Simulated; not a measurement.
Problem. Ionisation ladder of thorium, from Th I to Th XXII. Each ion is in the ground configuration listed by NIST, and IE = E(next ion) - E(this ion). All-electron calculation, scalar-relativistic Kohn-Sham, exchange-only LDA, spin-polarised, spherical densities, point nucleus; open shells are filled with parallel spins first (spin-orbit coupling, left out, can overturn this in heavy ions). Program: a radial shooting solver on a logarithmic mesh with Libxc functionals.

species        configuration  IE, Delta-SCF (eV)  -e(HOMO) (eV)     HOMO
Th I            [Rn] 6d2 7s2               5.694          2.726    6d up
Th II           [Rn] 6d1 7s2              11.459          8.860    6d up
Th III          [Rn] 5f1 6d1              16.969         12.924    5f up
Th IV               [Rn] 5f1              28.057         21.650    5f up
Th V                    [Rn]                   ?         53.710       6p
Th VI               [Hg] 6p5              71.160         65.303  6p down
Th VII              [Hg] 6p4              83.004         77.130  6p down
Th VIII             [Hg] 6p3                   ?         92.695    6p up
Th IX               [Hg] 6p2              112.08         105.61    6p up
Th X                [Hg] 6p1              125.15         118.69    6p up
Th XI                   [Hg]              167.65         160.24       6s
Th XII    [Xe] 4f14 5d10 6s1              184.68         177.10    6s up
Th XIII       [Xe] 4f14 5d10              263.44         251.70       5d
Th XIV         [Xe] 4f14 5d9              287.50         275.57  5d down
Th XV          [Xe] 4f14 5d8              311.95         299.84  5d down
Th XVI         [Xe] 4f14 5d7                   ?         324.48  5d down
Th XVII        [Xe] 4f14 5d6              361.80         349.44  5d down
Th XVIII       [Xe] 4f14 5d5              394.67         381.76    5d up
Th XIX         [Xe] 4f14 5d4              421.20         408.12    5d up
Th XX          [Xe] 4f14 5d3              448.06         434.84    5d up
Th XXI         [Xe] 4f14 5d2                   ?         461.87    5d up
Th XXII        [Xe] 4f14 5d1              502.60         489.16    5d up

Estimate the withheld Delta-SCF values.

Solution. Th V: 59.445 eV (NIST 58); Th VIII: 99.077 eV (NIST 95); Th XVI: 336.74 eV (NIST 336); Th XXI: 475.22 eV (NIST 480).

Cost: 23 timed runs behind this needed 0.3 to 0.39 s of wall time each (median 0.33 s), on one thread (processor not recorded).
